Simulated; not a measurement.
Reactions of C$_{4}$H$_{12}$GeO$_{3}$, SMILES `CC[O][GeH]([O]C)[O]C`.

Gas-phase electronic energies from the program, PBE0-D4/def2-TZVP geometries. CCSD(T)/CBS adds triple-zeta CCSD(T) − MP2 to the extrapolated MP2 energy (def2 sets, frozen cores). DFT in def2-TZVPP. B3LYP here is the variant with VWN-RPA as its local correlation; programs differ in this. For Ga, Ge, Ti outer-core shells are correlated without core-valence functions, which leaves a few kJ/mol of doubt a bond. Scalar relativity is left out up to krypton. Each species was taken in one conformer, which may not be the lowest.

```csv
reaction,B3LYP-D4 (kJ/mol),CCSD/CBS(def2) (kJ/mol)
`CC[O][GeH]([O]C)[O]C` + `CCC(C)C` → `CCC(C)C(C)C` + `C[O][GeH]([OH])[O]C`,-33,-42
`CC[O][GeH]([O]C)[O]C` + `[F][Ti]([F])([F])[F]` → `C[O][GeH]([F])[O]C` + `CC[O][Ti]([F])([F])[F]`,-18,-19
`CC[O][GeH]([O]C)[O]C` + `[OH][Ga]([F])[Cl]` → `CC[O][Ga]([F])[Cl]` + `C[O][GeH]([OH])[O]C`,-2,-1
`CC[O][GeH]([O]C)[O]C` + `C[SiH](O)F` → `C[O][GeH]([OH])[O]C` + `CCO[SiH](C)F`,-4,-3
`CC[O][GeH]([O]C)[O]C` + `CC(C)[NH][AlH2]` → `C[O][GeH]([NH]C(C)C)[O]C` + `CC[O][AlH2]`,-8,-8
```

(1) Give the CCSD(T)/CBS values in the same order. (Estimate.)

Largest T1 diagnostic: 0.023, for `[F][Ti]([F])([F])[F]`.

Results:

(1) The calculation gave: -45, -19, -1, -3, -8 kJ/mol.

Wall times of runs on species here: PBE0-D4/def2-TZVP vibrational analysis (7 runs), 43 s to 4.3 min each. They ran on 2 to 4 threads of AMD EPYC 7R13 or Arm Neoverse V1 (where recorded), plus one NVIDIA H100 GPU for 2 of the runs. Some shared hosts and GPUs; development build.
